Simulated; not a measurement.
One change: `N[SiH2]CS[SiH3]` becomes `[SiH3]OCS[SiH3]`.

PBE0-D4/def2-TZVP geometries, multiplicity 1. Each molecule was computed in one conformer, which needn't be the lowest.

| property | `N[SiH2]CS[SiH3]` |
| --- | --- |
| LUMO energy (PBE0/def2-TZVPP) / eV | 0.01 |
| HOMO–LUMO gap (PBE/def2-TZVPP) / eV | 4.94 |
| size of the dipole moment (PBE/def2-TZVPP) / D | 0.93 |
| HOMO energy (PBE/def2-TZVPP) / eV | -5.80 |
| HOMO–LUMO gap (B3LYP/def2-TZVPP) / eV | 6.58 |
| LUMO energy (B3LYP/def2-TZVPP) / eV | -0.19 |

Task: What does the change do to each property? (Estimate.)

Result: the program gave:
| property | `[SiH3]OCS[SiH3]` | shift |
| --- | --- | --- |
| LUMO energy (PBE0/def2-TZVPP) / eV | -0.10 | -0.11 |
| HOMO–LUMO gap (PBE/def2-TZVPP) / eV | 5.01 | 0.07 |
| size of the dipole moment (PBE/def2-TZVPP) / D | 1.51 | 0.58 |
| HOMO energy (PBE/def2-TZVPP) / eV | -5.99 | -0.19 |
| HOMO–LUMO gap (B3LYP/def2-TZVPP) / eV | 6.63 | 0.05 |
| LUMO energy (B3LYP/def2-TZVPP) / eV | -0.31 | -0.12 |

With PBE0 the HOMO falls by 0.18 eV and the LUMO falls by 0.11 eV, so the gap widens by about 0.07 eV. PBE moves the HOMO by -0.19 eV and ωB97M-V by -0.18 eV. Dipoles are sizes alone; their direction can turn.

B3LYP here is the variant with VWN-RPA as its local correlation; programs differ in this.

Positive LUMOs are unbound, so they and the gaps depend on the basis.

Wall-clock times of runs on species here (13 to 14 atoms): PBE0-D4/def2-TZVPP single point (2 runs), 1.6 to 2.7 s each on 2 to 4 threads, plus one NVIDIA H100 GPU for one of the runs; PBE0-D4/def2-TZVP vibrational analysis, 2.4 min on 4 threads. The processor was AMD EPYC 7R13 (where recorded). Some hosts and some GPUs were shared, and the program was a development build.
